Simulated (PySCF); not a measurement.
Isomers of C7H11OP, one conformer each; single-point electronic energies without zero-point terms and without any empirical dispersion term.

Level: PBE0/pcSseg-1 in PySCF, non-relativistic, each on one gas-phase PBE0-D3(BJ)/def2-SVP geometry that isn't relaxed in the solvent. The solvent is an IEF-PCM continuum (cavity from Bondi-type radii × 1.2). Only the electrostatic response of the medium enters.

| isomer | relative energy, gas (kcal/mol) | dipole (D) |
| --- | --- | --- |
| `C=C[P@@]1(=O)C=C(C)CC1` | 0.0 | 4.91 |
| `CC1=C(C(C)C)OC=P1` | 3.5 | 1.88 |
| `CCCPc1ccco1` | 12.9 | 1.62 |
| `CC#CP(CC)C(C)=O` | 33.3 | 3.31 |

Question: How do the relative energies look in chloroform (ε = 4.711)?

Answer: 
| isomer | relative energy, solvent (kcal/mol) | E(solvent) − E(gas) (kcal/mol) | dipole in solvent (D) |
| --- | --- | --- | --- |
| `C=C[P@@]1(=O)C=C(C)CC1` | 0.0 | -7.3 | 6.18 |
| `CC1=C(C(C)C)OC=P1` | 8.8 | -2.1 | 2.37 |
| `CCCPc1ccco1` | 17.3 | -3.0 | 2.04 |
| `CC#CP(CC)C(C)=O` | 36.2 | -4.4 | 4.04 |

The order is unchanged. Conformers: `[CH2:1]=[CH:2][P@@:3]1(=[O:4])[CH:5]=[C:6]([CH3:7])[CH2:8][CH2:9]1` with C1–C2–P3–O4 1°, C2–P3–C5–C6 98°, C5–C6–C8–C9 14°, C6–C8–C9–P3 -20°, C2–P3–C9–C8 -90°; `[CH3:1][c:2]1[p:3][cH:4][o:5][c:6]1[CH:7]([CH3:8])[CH3:9]` with O5–C6–C7–C8 63°; `[CH3:1][CH2:2][CH2:3][PH:4][c:5]1[cH:6][cH:7][cH:8][o:9]1` with C1–C2–C3–P4 64°, C2–C3–P4–C5 173°, C3–P4–C5–C6 -94°; `[CH3:1][C:2]#[C:3][P:4]([CH2:5][CH3:6])[C:7]([CH3:8])=[O:9]` with C3–P4–C5–C6 -74°, C3–P4–C7–C8 46°. `C=C[P@@]1(=O)C=C(C)CC1` gains most from the continuum, and it has the largest gas-phase dipole. The gains span 5.2 kcal/mol, the gas-phase energies 33.3 kcal/mol.

Time and hardware: 8 timed runs behind this (PBE0/pcSseg-1 NMR shielding; inputs of 20 atoms) took 34 to 55 s of wall time each (median 41 s), on one thread of various Arm Neoverse and Intel Xeon processors. The hosts were shared with other jobs, which can slow a run.
